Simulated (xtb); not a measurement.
C3H5 (SMILES C=[C]C), doublet, from a rough starting geometry.

xtb was given this input:
```
$ xtb mol.xyz --gfn 2 --uhf 1 --opt vtight --json

# file mol.xyz
8

C      1.37262121     0.39588226     0.01085648
C      0.02617798     0.81004724    -0.01248339
H      1.64572728    -0.63784623    -0.04481600
H      2.10945152     1.12035023    -0.03646580
C     -1.04592883    -0.19131104    -0.00835682
H     -0.68369612    -1.29399867     0.07851369
H     -1.74580969    -0.08164636     0.93222612
H     -1.75510438    -0.15343802    -0.88567432
```

### Question
What does this run give for the total energy at the end of the optimisation, dipole moment?

### Answer

```
Item                                                Value
-------------------------------------------  ------------
total energy at the end of the optimisation  -8.839739 Ha
dipole moment                                      0.89 D
```
